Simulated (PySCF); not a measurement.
Orbital gap (eV) of eight compounds of closed-shell metals: PBE beside HF, computed with PySCF for isolated molecules in the bases named; differences from unrounded values. The eight are the first of their class met in an unordered collection, after screening for sound electronic states; none was chosen by its value. Each molecule has one DFT geometry for both levels.

```csv
molecule,basis,HF,PBE,difference
"BeGeH4Se, SMILES [Be]([SeH])[GeH3]",def2-TZVPD,10.94,4.06,-6.88
"Al(Br)(OMe)(NH2) (CH5AlBrNO), SMILES C[O][Al]([NH2])[Br]",def2-TZVP,13.55,4.93,-8.61
"Al(F)(Me)2(SH2) (C2H8AlFS), SMILES S.[F][Al]([CH3])[CH3] (of its parts, which are bonded in the computed structure), neutral, multiplicity 1",def2-TZVP,13.19,4.56,-8.63
"Ga(H)(Cl)(Et) (C2H6ClGa), SMILES C[CH2][GaH][Cl]",def2-TZVP,12.20,4.44,-7.76
"Al(F)2(OH)(AsH3) (AlAsF2H4O), SMILES [AsH3].[OH][Al]([F])[F] (of its parts, which are bonded in the computed structure), neutral, multiplicity 1",def2-TZVP,15.22,5.75,-9.47
"Mg(iPr)(NH2) (C₃H₉MgN), SMILES C[CH](C)[Mg][NH2]",def2-TZVP,10.11,3.39,-6.72
"CH3AlClFO, SMILES C[O][Al]([F])[Cl]",def2-TZVP,14.55,5.28,-9.27
"Al(H)2(Me)(AsH3) (CH8AlAs), SMILES [AsH3].[CH3][AlH2] (of its parts, which are bonded in the computed structure), neutral, multiplicity 1",def2-TZVP,13.19,5.16,-8.03
```

PBE lies below HF in 8 and above it in 0 of the eight; the mean signed difference is -8.17 and the largest -9.47 eV.
